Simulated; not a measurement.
[Cu(SeMe)2]- (C₂H₆CuSe₂⁻). Total charge -1; singlet. Geometry B3LYP-D4/def2-SVPD; atoms count from 1.

```tsv
atom	x (Å)	y (Å)	z (Å)
Cu1	1.011	0.458	0.278
Se2	1.079	1.515	-1.783
C3	0.554	-0.019	-2.940
H4	1.313	-0.810	-2.901
H5	0.460	0.336	-3.976
H6	-0.409	-0.435	-2.617
Se7	0.912	-0.613	2.330
C8	-0.965	-0.168	2.827
H9	-1.083	0.915	2.961
H10	-1.210	-0.673	3.772
H11	-1.662	-0.507	2.050
```

(1) Estimate the Mulliken populations from the PBE0/def2-TZVPD orbitals of the program.

(2) And the Mayer bond orders between bonded heavy atoms (over 0.3)?

Answers

(1) 
```json
{"atom": "Cu1", "charge (e)": "-0.52", "d electrons": "9.85"}
{"atom": "Se2", "charge (e)": "-0.23", "d electrons": "–"}
{"atom": "C3", "charge (e)": "-0.52", "d electrons": "–"}
{"atom": "H4", "charge (e)": "0.17", "d electrons": "–"}
{"atom": "H5", "charge (e)": "0.17", "d electrons": "–"}
{"atom": "H6", "charge (e)": "0.17", "d electrons": "–"}
{"atom": "Se7", "charge (e)": "-0.23", "d electrons": "–"}
{"atom": "C8", "charge (e)": "-0.52", "d electrons": "–"}
{"atom": "H9", "charge (e)": "0.17", "d electrons": "–"}
{"atom": "H10", "charge (e)": "0.17", "d electrons": "–"}
{"atom": "H11", "charge (e)": "0.17", "d electrons": "–"}
```
Mulliken values and Mayer orders depend strongly on the basis. With diffuse functions, as here, like atoms can get unlike values, and bond orders can come out too low or too high.

(2) Cu1–Se2 0.86 (2.32 Å); Cu1–Se7 0.86 (2.32 Å); Se2–C3 0.85 (1.99 Å); Se7–C8 0.85 (1.99 Å).
